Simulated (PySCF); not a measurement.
Isomers of C10H12, one GFN2-xTB conformer each. Single-point energies are computed at PBE0/pcSseg-1 (PySCF, gas phase, no added dispersion term), electronic only.

```tsv
SMILES	GFN2-xTB relative energy (kcal/mol)
Cc1ccc(C2CC2)cc1	0.0
C=C[C@]1(C#CCC)C=CC1	75.4
C/C=C\C=C/C#CC1CC1	65.4
C#C/C=C1/CC[C@@H]1CC=C	68.0
CC1=C/C=C\C=C/C=C\1C	39.3
C=C(C)c1cccc(C)c1	2.2
```

Conformers: `[CH3:1][c:2]1[cH:3][cH:4][c:5]([CH:6]2[CH2:7][CH2:8]2)[cH:9][cH:10]1` with C4–C5–C6–C7 36°; `[CH2:1]=[CH:2][C@:3]1([C:4]#[C:5][CH2:6][CH3:7])[CH:8]=[CH:9][CH2:10]1` with C1–C2–C3–C4 131°; `[CH3:1]/[CH:2]=[CH:3]\[CH:4]=[CH:5]/[C:6]#[C:7][CH:8]1[CH2:9][CH2:10]1` with C2–C3–C4–C5 180°; `[CH:1]#[C:2]/[CH:3]=[C:4]1/[CH2:5][CH2:6][C@@H:7]1[CH2:8][CH:9]=[CH2:10]` with C6–C7–C8–C9 71°, C7–C8–C9–C10 -115°; `[CH3:1][C:2]1=[CH:3]/[CH:4]=[CH:5]\[CH:6]=[CH:7]/[CH:8]=[C:9]\1[CH3:10]` with C2–C3–C4–C5 -61°, C4–C5–C6–C7 58°, C6–C7–C8–C9 -61°, C1–C2–C9–C8 -118°; `[CH2:1]=[C:2]([CH3:3])[c:4]1[cH:5][cH:6][cH:7][c:8]([CH3:9])[cH:10]1` with C1–C2–C4–C5 -143°.

Task: What does PBE0/pcSseg-1 give for the same structures?

Result: 
| SMILES | PBE0/pcSseg-1 E (Eh) | PBE0/pcSseg-1 (kcal/mol) | GFN2-xTB (kcal/mol) | point group |
| --- | --- | --- | --- | --- |
| C=C(C)c1cccc(C)c1 | -387.75454 | 0.0 | 2.2 | C1 |
| Cc1ccc(C2CC2)cc1 | -387.74663 | 5.0 | 0.0 | – |
| CC1=C/C=C\C=C/C=C\1C | -387.69365 | 38.2 | 39.3 | C2 |
| C/C=C\C=C/C#CC1CC1 | -387.64030 | 71.7 | 65.4 | Cs |
| C#C/C=C1/CC[C@@H]1CC=C | -387.62519 | 81.2 | 68.0 | C1 |
| C=C[C@]1(C#CCC)C=CC1 | -387.61665 | 86.5 | 75.4 | C1 |

GFN2-xTB puts Cc1ccc(C2CC2)cc1 lowest instead; measured from each level's own lowest isomer, the values differ by up to 13.2 kcal/mol (C#C/C=C1/CC[C@@H]1CC=C: 68.0 against 81.2). As drawn, the lowest has an aromatic ring, which the highest lacks; the highest has a four-membered ring, a C≡C bond and a quaternary carbon, which the lowest lacks.

Task: Which frontier levels, dipoles and rotational constants go with these structures?

Result: 
```csv
SMILES,"HOMO (eV, PBE0/pcSseg-1)",LUMO (eV),dipole (D),"A, B, C (MHz)"
C=C(C)c1cccc(C)c1,-6.55,-0.65,0.26,"2526, 937.5, 717.9"
Cc1ccc(C2CC2)cc1,-6.42,-0.08,0.12,"4085, 751.6, 670.8"
CC1=C/C=C\C=C/C=C\1C,-6.24,-0.70,0.66,"1958, 1231, 991.1"
C/C=C\C=C/C#CC1CC1,-5.90,-1.12,0.84,"2928, 496.2, 440.0"
C#C/C=C1/CC[C@@H]1CC=C,-6.63,-0.75,1.01,"1837, 919.9, 648.8"
C=C[C@]1(C#CCC)C=CC1,-6.99,0.25,0.43,"2273, 722.6, 625.1"
```

Cost: 6 timed runs behind this (PBE0/pcSseg-1 NMR shielding; inputs of 22 atoms) took 48 to 82 s of wall time each (median 51 s), on one thread of Arm Neoverse V1 (where recorded). Some hosts were shared with other jobs, which can slow a run.
